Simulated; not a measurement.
A set of 12 reactions (ligand exchange), with CCSD(T)/CBS values in kJ/mol:

```tsv
reaction	ΔE
`N[SiH](F)BCl` + `N[SiH](N)Cl` → `N[Si@H](F)N[Si@@H](N)Cl` + `BCl`	-102.8
`[SiH3][NH][AlH][SeH]` + `[NH2][SbH][OH]` → `[OH][SbH][NH][SiH3]` + `[NH2][AlH][SeH]`	-7.3
`[OH][Ga]([OH])[O][SiH3]` + `N[SiH](N)Cl` → `N[SiH](Cl)N[SiH3]` + `[OH][Ga]([OH])[OH]`	45.1
`BN[Si](C)(O)F` + H₂Te → `C[Si](O)(F)[TeH]` + `BN`	1.7
`[CH3][GaH2]` + PH₃ → `[PH2][GaH2]` + CH₄	-65.3
`CNBN` + H–F → `NBF` + CH₃NH₂	-36.2
`[CH3][AlH][SiH2]CF` + HBr → `[CH3][AlH][SiH2]Br` + `CF`	-99.1
`CN([SiH2]O)[SiH2]O` + `NC=O` → `O=CN[SiH2]O` + `CN[SiH2]O`	-5.8
`N[SiH](N)N[SiH3]` + `[OH][GeH]([F])[F]` → `[F][GeH]([F])[O][SiH3]` + `N[SiH](N)N`	-42.3
`[OH][Mg][Cl]` + HCl → `[Cl][Mg][Cl]` + H₂O	-78.9
`N=C([SiH3])BO` + `N[SiH2]S` → `N[SiH2]S[SiH3]` + `N=CBO`	-86.7
`[CH3][Al]([OH])[SiH2]O` + `N=CF` → `O[SiH2]/N=C/F` + `[CH3][AlH][OH]`	-76.2
```

Isolated molecules relaxed with PBE0-D4/def2-TZVP; ΔE leaves out vibrations. CCSD(T)/CBS adds triple-zeta CCSD(T) − MP2 to the extrapolated MP2 energy (def2 sets, frozen cores). This one scheme is used for every species. DFT in def2-TZVPP. B3LYP here is the variant with VWN-RPA as its local correlation; programs differ in this. def2 core potentials past Kr. For Br, Ga, Ge, Mg, Sb, Se, Te outer-core shells are correlated without core-valence functions, which leaves a few kJ/mol of doubt a bond. Scalar relativity is left out up to krypton. One conformer a species, not always the lowest. Close contacts that the SMILES don't draw, and that count in the energies: F···Al 2.06 Å in `[CH3][AlH][SiH2]CF`; Br···Al 2.67 Å in `[CH3][AlH][SiH2]Br`.

(1) Give the mean, mean absolute and largest difference (level minus CCSD(T)/CBS, kJ/mol) for: PBE-D4, r2SCAN-D4, ωB97M-V, B2PLYP, r2SCAN, PBE0, B3LYP, SCS-MP2/def2-TZVPP, CCSD/def2-TZVPP, CCSD(T)/def2-TZVPP, HF/def2-QZVPP, SCS-MP2/def2-QZVPP, HF/CBS(def2), MP2/CBS(def2). (Best estimate.)

The largest T1 diagnostic in the set is 0.016, for `NC=O` (customary mark 0.02).

CCSD(T)/CBS is a level of theory with its own doubt, and the functionals carry their triple-zeta basis error, so these figures describe this set and don't rank the functionals.

## Answers

(1) The calculation gave: 
| level | mean | mean absolute | largest |
| --- | --- | --- | --- |
| PBE-D4 | 2.1 | 7.0 | 18.5 |
| r2SCAN-D4 | -0.5 | 2.7 | -7.0 |
| ωB97M-V | -0.2 | 2.6 | -7.1 |
| B2PLYP | -0.5 | 2.8 | -8.7 |
| r2SCAN | -0.7 | 2.7 | -8.2 |
| PBE0 | 0.1 | 5.1 | 13.3 |
| B3LYP | 0.2 | 4.0 | -12.2 |
| SCS-MP2/def2-TZVPP | -1.1 | 3.8 | -11.1 |
| CCSD/def2-TZVPP | 1.0 | 3.2 | 10.5 |
| CCSD(T)/def2-TZVPP | 1.2 | 2.3 | 7.7 |
| HF/def2-QZVPP | -4.6 | 11.9 | -23.2 |
| SCS-MP2/def2-QZVPP | -1.7 | 3.4 | -11.4 |
| HF/CBS(def2) | -4.6 | 12.0 | -23.2 |
| MP2/CBS(def2) | -3.1 | 4.4 | -12.1 |

Wall-clock times of runs on species here (2 to 15 atoms): PBE-D4/def2-TZVPP single point (47 runs), 0.2 to 14 s each on 2 to 4 threads, plus one NVIDIA H100 GPU for 3 of the runs; r2SCAN-D4/def2-TZVPP single point (47 runs), 0.45 to 14 s each on 2 to 4 threads, plus one NVIDIA H100 GPU for 3 of the runs; wB97M-V/def2-TZVPP single point (47 runs), 0.55 to 66 s each on 2 to 4 threads, plus one NVIDIA H100 GPU for 3 of the runs; CCSD(T)/def2-QZVPP single point (15 runs), 0.75 s to 5.7 min each on 2 to 4 threads, plus one NVIDIA H100 GPU for one of the runs; PBE0-D4/def2-TZVP relaxation (47 runs), 0.65 s to 1.7 min each on 2 to 4 threads, plus one NVIDIA H100 GPU for 4 of the runs; PBE0-D4/def2-TZVP vibrational analysis (32 runs), 0.8 s to 3.6 min each on 2 to 4 threads. They ran on various AMD EPYC, Arm Neoverse and Intel Xeon processors (where recorded). Some hosts and some GPUs were shared, and the program was a development build.
